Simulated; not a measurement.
Values are calculated unless marked as measured or tabulated.
Species: Es84+. Configuration: [Ne] 3s2 3p3.

Code: a radial shooting solver on a logarithmic mesh with Libxc functionals. Model: Dirac Kohn-Sham, exchange-only PBE, spin-unpolarised, spherical densities, finite nucleus; open shells fill j = l - 1/2 first; Fermi nuclear charge, rms radius 5.85 fm (estimated from 0.836 A^(1/3) + 0.57 fm).

Energy parts (eV):
total: -658049.18
kinetic: 901704.30
electron-nucleus: -1602264.49
Hartree: 49255.48
exchange: -6744.48

Orbitals (lengths in bohr, moments of r in powers of bohr; <r^-3> diverges for s and p1/2; r(90%) holds 90 % of the orbital's charge):
orbital  occ.  eigenvalue (eV)  r(90%)  <r^-3>  <1/r>
1s1/2       2        -146918.5  0.0228       -  140.6
2s1/2       2        -34642.26  0.0793       -  36.55
2p1/2       2        -33897.29  0.0681       -  36.53
2p3/2       4        -28235.16  0.0824   47470  25.10
3s1/2       2        -13854.95   0.182       -  14.14
3p1/2       2        -13578.64   0.173       -  14.06
3p3/2       1        -12033.48   0.195   14410  10.90

The highest occupied level is 3p3/2 at -12033.5 eV. Summed over all electrons, <r^2> = 0.1091 bohr^2, which gives a Langevin (diamagnetic) susceptibility term of -0.0864 x 10^-6 cm^3/mol. The electron density at the nucleus is 1.114e+07 e/bohr^3. The density falls to 0.001 e/bohr^3 at r = 0.40 bohr. For comparison, the ionisation energy in NIST's Atomic Spectra Database is 12110 eV (theoretical). In exact Kohn-Sham theory the highest level is minus the ionisation energy, but local and semilocal functionals leave it too shallow, through self-interaction and a potential that decays too fast; potentials with the right tail come closer.

Beside tabulated values, note that spin-unpolarised runs miss the spin-polarisation part of the exchange energy of open shells.

Timing: the calculation behind this took 0.05 s (wall time) on one thread (processor not recorded).
